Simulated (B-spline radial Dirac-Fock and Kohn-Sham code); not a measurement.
Calculated with a radial atomic solver, using relaxed Dirac-Fock hole states (ΔSCF) with Breit and QED corrections and a finite nucleus. Free neutral atoms.

Question: Order these X-ray lines by photon energy, lowest first.
A. Ru Lℓ
B. Fr Mζ1
C. Sr Lα2
D. Fr Mα1
E. Mo Lη
F. Cd Lβ3

Answer: C (1806.5 eV), E (2118.6 eV), B (2155.4 eV), A (2250.9 eV), D (2745.4 eV), F (3405.3 eV).
